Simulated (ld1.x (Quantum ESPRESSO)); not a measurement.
**Hg: ultrasoft pseudisation with PBE, fully relativistic reference atom.**

Input for ld1.x (Quantum ESPRESSO) 7.5:

```
&input
   title='Hg', zed=80., rel=2, dft='PBE', iswitch=3,
   config='[Xe] 4f14 5d10 6s1.75 6p0.25', rel_dist='average',
   nld=5, rlderiv=1.95, eminld=-11.0, emaxld=5.0, deld=0.04
 /
 &inputp
   pseudotype=3, tm=.true., lloc=-1, rcloc=1.50,
   nlcc=.false.,
   which_augfun='PSQ', rmatch_augfun=1.05,
   file_pseudopw='Hg.UPF', file_wfcaegen='ae.wfc', file_wfcncgen='nc.wfc', file_beta='beta', file_chi='chi', file_wfcusgen='us.wfc'
 /
6
5S  1  0   2.00   0.00  1.15  1.35  0.0
6S  2  0   1.75   0.00  1.15  1.35  0.0
5P  2  1   6.00   0.00  1.35  1.50  0.0
6P  3  1   0.25   0.00  1.35  1.50  0.0
5D  3  2  10.00   0.00  1.60  1.80  0.0
5D  3  2   0.00  -0.35  1.60  1.80  0.0
 &test
   configts(1)='5s2 5p6 5d10 6s1.75 6p0.25'
 /
```

Command:

```bash
ld1.x < Hg.in > Hg.out
```

Output (shortened: banner, matrices, multipoles, cross overlaps and the repeated all-electron block are left out):

```
[... start of the log left out ...]

     Wfc 5S LC norm =  0.99937739 SC norm =  0.00062253 missing  0.00000008

     Wfc 6S LC norm =  0.99993035 SC norm =  0.00006543 missing  0.00000422

     Wfc 5P LC norm =  0.99946388 SC norm =  0.00053601 missing  0.00000011

     Wfc 5P LC norm =  0.99954921 SC norm =  0.00045012 missing  0.00000068

     Wfc 6P LC norm =  0.99997041 SC norm =  0.00002871 missing  0.00000088

     Wfc 6P LC norm =  0.99998085 SC norm =  0.00001558 missing  0.00000358

     Wfc 5D LC norm =  0.99974810 SC norm =  0.00025183 missing  0.00000007

     Wfc 5D LC norm =  0.99976841 SC norm =  0.00022529 missing  0.00000630
      Wfc-us  5S rcutus= 1.340  Estimated cut-off energy=    30.36 Ry
      Wfc-us  6S rcutus= 1.340  Estimated cut-off energy=    59.48 Ry
      Wfc-us  5P rcutus= 1.481  Estimated cut-off energy=    39.05 Ry
      Wfc-us  5P rcutus= 1.481  Estimated cut-off energy=    38.23 Ry
      Wfc-us  6P rcutus= 1.481  Estimated cut-off energy=    71.17 Ry
      Wfc-us  6P rcutus= 1.481  Estimated cut-off energy=    66.00 Ry
      Wfc-us  5D rcutus= 1.809  Estimated cut-off energy=    35.79 Ry
      Wfc-us  5D rcutus= 1.809  Estimated cut-off energy=    35.60 Ry
      Wfc-us  5D rcutus= 1.809  Estimated cut-off energy=    38.53 Ry
      Wfc-us  5D rcutus= 1.809  Estimated cut-off energy=    37.27 Ry

     Q pseudized with Bessel functions
     Expected ecutrho=     335.8325 due to l1=  2   l2=  2

 %%%%%%%%%%%%%%%%%%%%%%%%%%%%%%%%%%%%%%%%%%%%%%%%%%%%%%%%%%%%%%%%%%%%%%%%%%%%%%
     Error in routine chargeps (1):
     negative rho
 %%%%%%%%%%%%%%%%%%%%%%%%%%%%%%%%%%%%%%%%%%%%%%%%%%%%%%%%%%%%%%%%%%%%%%%%%%%%%%

     stopping ...
```

The run stopped because the spherical valence density built from the smooth waves and the augmentation charge turned negative at some radius.

The run took about 0.24 s on one core of a shared server CPU.
